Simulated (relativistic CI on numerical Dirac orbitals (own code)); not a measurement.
# Slater and spin-orbit integrals, Mt35+

Method of calculation: Dirac-Coulomb-Breit CI, separate exchange-only KLI orbitals for each configuration, model QED, unscaled Slater integrals (own radial code, finite nucleus).

Slater integrals F^k, G^k are unscaled and averaged over j, outside the closed core [Kr] 4d10 4f14; ζ comes from projecting the Hamiltonian with its Breit term on Σ l·s of the shell.

- 5s2.5p6.5d6: F^2(5d,5d) = 186610, F^4(5d,5d) = 129350, ζ(5d) = 105310 cm⁻¹; <r>(5d) = 0.5549, <r^2>(5d) = 0.3465 (bohr units).
- 5s2.5p6.5d5.5f: F^2(5d,5d) = 186630, F^4(5d,5d) = 129360, ζ(5d) = 105520, F^2(5d,5f) = 178670, F^4(5d,5f) = 122560, G^1(5d,5f) = 220110, G^3(5d,5f) = 142340, G^5(5d,5f) = 104540, ζ(5f) = 19068 cm⁻¹; <r>(5d) = 0.5548, <r^2>(5d) = 0.3463, <r>(5f) = 0.586, <r^2>(5f) = 0.3894 (bohr units).
- 5s2.5p5.5d7: ζ(5p) = 1.0841e+06, F^2(5d,5d) = 186690, F^4(5d,5d) = 129400, F^2(5p,5d) = 192090, G^1(5p,5d) = 235250, G^3(5p,5d) = 150730, ζ(5d) = 105710 cm⁻¹; <r>(5p) = 0.5088, <r^2>(5p) = 0.2907, <r>(5d) = 0.5546, <r^2>(5d) = 0.3461 (bohr units).

Question: Give the Racah parameters of the d shell in 5s2.5p6.5d6.

Answer: B = F²/49 − 5F⁴/441 = 2342 cm⁻¹ and C = 35F⁴/441 = 10266 cm⁻¹.

Averages of the first 10 configurations, taken without configuration mixing, which lowers the lowest level and can move excited configurations by several eV; other configurations of the list can lie among them:

| Configuration | Parity | States | Average energy above the lowest level (eV) |
| --- | --- | --- | --- |
| 5s2.5p6.5d6 | even | 210 | 55.9 |
| 5s2.5p6.5d5.5f | odd | 3528 | 270.4 |
| 5s2.5p5.5d7 | odd | 720 | 308.4 |
| 5s2.5p4.5d8 | even | 675 | 563.5 |
| 5s2.5p6.5d5.5g | even | 4536 | 471.4 |
| 5s2.5p6.5d5.6s | even | 504 | 309.6 |
| 5s.5p6.5d7 | even | 240 | 554.2 |
| 5s2.5p6.5d4.5f.6s | odd | 5880 | 525.4 |
| 5s2.5p6.5d5.6p | odd | 1512 | 416.3 |
| 5s2.5p6.5d4.6s2 | even | 210 | 567.5 |

Run time: the run behind this took 2.7 s of wall time on one thread (processor not recorded).
